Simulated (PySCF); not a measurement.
C2H6Si, neutral, multiplicity 1. Atoms are numbered in the order given.

```xyz
9

Si     0.0000     0.0000     0.7558
C     -1.4332    -0.0119    -0.4981
H     -2.3951    -0.2944    -0.0652
H     -1.2398    -0.6190    -1.3894
H     -1.5299     1.0292    -0.8478
C      1.4332     0.0119    -0.4981
H      1.2398     0.6190    -1.3894
H      1.5299    -1.0292    -0.8478
H      2.3951     0.2944    -0.0652
```

Coordinates come from a TPSSh-D3(BJ)/def2-TZVP optimisation. The isomer is the one that the SMILES or the coordinates give; other isomers of the formula were not compared.

Calculation: PySCF with PBE/def2-TZVPD.

Mulliken values depend strongly on the basis, most of all with diffuse functions as here. ESP charges are fitted to the potential on shells at 1.4 to 2.0 van der Waals radii. Atomic charges (e):

```tsv
atom	ESP fit	Mulliken	meta-Löwdin	IAO
Si1	…	0.04	0.41	0.51
C2	…	-0.71	-0.60	-0.73
H3	…	0.23	0.13	0.16
H4	…	0.25	0.12	0.15
H5	…	0.21	0.14	0.16
C6	…	-0.71	-0.60	-0.73
H7	…	0.25	0.12	0.15
H8	…	0.21	0.14	0.16
H9	…	0.23	0.13	0.16
```

Q: What belongs in the gaps? (An estimate is asked for; the answer gives what the named calculation found.)

A: 
- Si1, ESP fit: -0.29
- C2, ESP fit: 0.29
- H3, ESP fit: -0.06
- H4, ESP fit: -0.07
- H5, ESP fit: -0.01
- C6, ESP fit: 0.29
- H7, ESP fit: -0.07
- H8, ESP fit: -0.01
- H9, ESP fit: -0.06
